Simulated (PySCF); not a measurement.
C2H5Si, charge +1, singlet, geometry from GFN2-xTB (a state made from the parent by changing its charge); PySCF with B3LYP/6-31G*, IEF-PCM(toluene).

Input for PySCF:
```python
from pyscf import gto, scf, dft, solvent

mol = gto.M(
    atom='''
C     1.81431391   -0.10925341    0.20764020
Si    0.09143229   -0.00821869    0.00681440
C    -1.75094945    0.10999519   -0.19425732
H     2.27419642   -0.88275580    0.81056288
H     2.48744267    0.58498929   -0.28045650
H    -2.06114927    1.15093978   -0.35085168
H    -2.09419554   -0.47987323   -1.05489504
H    -2.26653306   -0.26268902    0.69994142
''',
    basis='6-31g*',
    charge=1,
    verbose=4,
)

mf = dft.RKS(mol)
mf.xc = 'b3lyp'
mf = mf.PCM()
mf.with_solvent.method = 'IEF-PCM'
mf.with_solvent.eps = 2.3741
mf.with_solvent.r_probe = 0.5
mf.kernel()
```

Q: Write the output that PySCF gives for this input, abridged.

A: 
```
PySCF version 2.14.0

[INPUT] verbose = 4
[INPUT] num. atoms = 8
[INPUT] num. electrons = 30
[INPUT] charge = 1
[INPUT] spin (= nelec alpha-beta = 2S) = 0
[INPUT] symmetry False subgroup None
[INPUT] Mole.unit = angstrom
[INPUT] Symbol           X                Y                Z      unit          X                Y                Z       unit  Magmom
[...]
nuclear repulsion = 89.9623505676491
number of shells = 30
number of NR pGTOs = 125
number of NR cGTOs = 56
basis = 6-31g*
ecp = {}

******** <class 'pyscf.solvent._attach_solvent.PCMRKS'> ********
method = PCMRKS
initial guess = minao
damping factor = 0
level_shift factor = 0
DIIS = <class 'pyscf.scf.diis.CDIIS'>
diis_start_cycle = 1
diis_space = 8
diis_damp = 0
SCF conv_tol = 1e-09
SCF conv_tol_grad = None
SCF max_cycles = 50
direct_scf = True
direct_scf_tol = 1e-13
XC library pyscf.dft.libxc version 7.1.2
    S. Lehtola, C. Steigemann, M. J. T. Oliveira, and M. A. L. Marques,  SoftwareX 7, 1–5 (2018)
XC functionals = b3lyp
    P. J. Stephens, F. J. Devlin, C. F. Chabalowski, and M. J. Frisch,  J. Phys. Chem. 98, 11623 (1994)
radial grids:
    Treutler-Ahlrichs [JCP 102, 346 (1995); DOI:10.1063/1.469408] (M4) radial grids

becke partition: Becke, JCP 88, 2547 (1988); DOI:10.1063/1.454033
pruning grids: <function nwchem_prune>
grids dens level: 3
symmetrized grids: False
atomic radii adjust function: <function treutler_atomic_radii_adjust>
small_rho_cutoff = 0
******** <class 'pyscf.solvent.pcm.PCM'> (In testing) ********

WARN: PCM is an experimental feature. It is still in testing.
Features and APIs may be changed in the future.

lebedev_order = 29 (302 grids per sphere)
eps = 2.3741
frozen = False
Set gradient conv threshold to 3.16228e-05
Initial guess from minao.
tot grids = 96456
PCM E_diel = -8.89349540767041e-06
Solvent Energy = -8.89349540767041e-06
init E= -368.641722962745
[...]
PCM E_diel = -0.0508288448157875
Solvent Energy = -0.0508288448157875
cycle= 1 E= -368.269653119963  delta_E= 0.372  |g|= 0.553  |ddm|= 2.43
[...]
PCM E_diel = -0.0545439574565202
Solvent Energy = -0.0545439574565202
cycle= 2 E= -367.895514220041  delta_E= 0.374  |g|= 1.13  |ddm|= 1.76
[...]
PCM E_diel = -0.0461357804188431
Solvent Energy = -0.0461357804188431
cycle= 3 E= -368.370719367639  delta_E= -0.475  |g|= 0.159  |ddm|= 1.27
[...]
PCM E_diel = -0.0452732694784791
Solvent Energy = -0.0452732694784791
cycle= 4 E= -368.377673255629  delta_E= -0.00695  |g|= 0.0681  |ddm|= 0.199
[...]
PCM E_diel = -0.0453216596018596
Solvent Energy = -0.0453216596018596
cycle= 5 E= -368.378924189541  delta_E= -0.00125  |g|= 0.01  |ddm|= 0.0488
[...]
PCM E_diel = -0.0453750239985617
Solvent Energy = -0.0453750239985617
cycle= 6 E= -368.378961617219  delta_E= -3.74e-05  |g|= 0.00145  |ddm|= 0.00992
[...]
PCM E_diel = -0.0453802880416023
Solvent Energy = -0.0453802880416023
cycle= 7 E= -368.378962298867  delta_E= -6.82e-07  |g|= 0.000451  |ddm|= 0.00147
[...]
PCM E_diel = -0.045381662539673
Solvent Energy = -0.045381662539673
cycle= 8 E= -368.378962361331  delta_E= -6.25e-08  |g|= 7.05e-05  |ddm|= 0.000377
[...]
PCM E_diel = -0.0453820884180557
Solvent Energy = -0.0453820884180557
cycle= 9 E= -368.378962363183  delta_E= -1.85e-09  |g|= 1.2e-05  |ddm|= 9.66e-05
[...]
PCM E_diel = -0.0453821161923289
Solvent Energy = -0.0453821161923289
cycle= 10 E= -368.378962363234  delta_E= -5.09e-11  |g|= 1.24e-06  |ddm|= 1.58e-05
[...]
PCM E_diel = -0.0453821093305037
Solvent Energy = -0.0453821093305037
Extra cycle  E= -368.378962363233  delta_E= 5.68e-13  |g|= 1.8e-06  |ddm|= 2.99e-06
converged SCF energy = -368.378962363233
```
